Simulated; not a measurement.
Problem. Ts I, configuration [Rn] 5f14 6d10 7s2 7p5 (a chosen configuration; the ground configuration is not known). All-electron calculation, scalar-relativistic Kohn-Sham, PBE, spin-unpolarised, spherical densities, finite nucleus; Fermi nuclear charge, rms radius 6.13 fm (estimated from 0.836 A^(1/3) + 0.57 fm). Program: a radial shooting solver on a logarithmic mesh with Libxc functionals. Some entries of the table are withheld. Estimate them.

orbital,occ.,eigenvalue (eV),<1/r> (bohr^-1),<r^2> (bohr^2)
1s,2,-217276.7,211.7,(1)
2s,2,-45274.11,49.91,0.001723
2p,6,-32821.88,33.37,0.001900
3s,2,-12277.96,17.51,0.01134
3p,6,-8977.672,13.09,0.01422
3d,10,-7161.979,(2),0.01228
4s,2,-3598.398,7.609,0.05058
4p,6,-2532.989,5.985,0.06628
4d,10,-1843.815,5.322,0.07172
4f,14,-1228.706,4.944,0.06408
5s,2,-985.0382,3.621,0.1918
5p,6,-626.2980,2.891,0.2641
5d,10,-370.6814,(3),(4)
6s,2,-206.0717,1.695,0.7506
5f,14,-140.1866,2.067,0.4506
6p,6,(5),1.297,1.171
6d,10,-31.1905,0.9617,2.065
7s,2,(6),0.6937,3.911
7p,5,-6.1598,0.4421,9.317

Solution. 
(1) 1s <r^2> (bohr^2): 0.0001193
(2) 3d <1/r> (bohr^-1): 11.66
(3) 5d <1/r> (bohr^-1): 2.477
(4) 5d <r^2> (bohr^2): 0.3345
(5) 6p eigenvalue (eV): -103.0917
(6) 7s eigenvalue (eV): -24.5746

The run behind this took 0.21 s (wall time) on one thread (processor not recorded).
